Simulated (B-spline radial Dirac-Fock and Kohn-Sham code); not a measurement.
Scattering functions of At⁶¹⁺

System: astatine as At⁶¹⁺, [Ar] 3d6.

Input of the calculation (task.json; shells as n, l, electrons):

```json
{"items": [{
  "Z": 85,
  "q": 61,
  "cfg": [[1, 0, 2], [2, 0, 2], [2, 1, 6], [3, 0, 2], [3, 1, 6], [3, 2, 6]],
  "A": 210,
  "rrms": 5.5391,
  "do": ["scatter"],
  "s": [0.0, 0.05, 0.1, 0.15, 0.2, 0.25, 0.3, 0.35, 0.4, 0.45, 0.5, 0.6, 0.7, 0.8, 0.9, 1.0, 1.1, 1.2, 1.4, 1.6, 1.8, 2.0, 2.5, 3.0, 3.5, 4.0, 5.0, 6.0],
  "pz": [0, 0.1, 0.2, 0.3, 0.4, 0.5, 0.6, 0.8, 1.0, 1.2, 1.4, 1.6, 1.8, 2.0, 2.5, 3.0, 4.0, 5.0, 7.0, 10.0, 15.0, 20.0, 30.0, 40.0, 60.0, 100.0],
  "hv_scatter": [1000, 2000, 8047.8, 10000, 20000, 200000, 500000, 1000000]
}]}
```

Run with: `python xray_run.py task.json out`

Calculated with a radial finite-basis atomic code, using configuration-average Dirac-Fock orbitals. f₀ is the Fourier transform of the spherical electron density, S the Waller-Hartree incoherent function, and s = sin θ/λ.

```csv
s (Å⁻¹),f₀,S
0,24.000,0.000
0.05,23.992,0.007
0.1,23.970,0.028
0.15,23.931,0.062
0.2,23.878,0.110
0.25,23.810,0.172
0.3,23.728,0.247
0.35,23.630,0.335
0.4,23.519,0.435
0.45,23.393,0.548
0.5,23.254,0.673
0.6,22.936,0.957
0.7,22.568,1.283
0.8,22.154,1.647
0.9,21.697,2.046
1,21.203,2.473
1.1,20.676,2.926
1.2,20.120,3.398
1.4,18.943,4.384
1.6,17.711,5.398
1.8,16.459,6.411
2,15.221,7.401
2.5,12.356,9.681
3,10.015,11.610
3.5,8.270,13.198
4,7.046,14.505
5,5.620,16.520
6,4.789,18.023
```

f₀ starts at the number of electrons, 24, and has fallen to half at s ≈ 2.58 Å⁻¹. The sum of ⟨r²⟩ over the electrons is 0.4141 bohr².
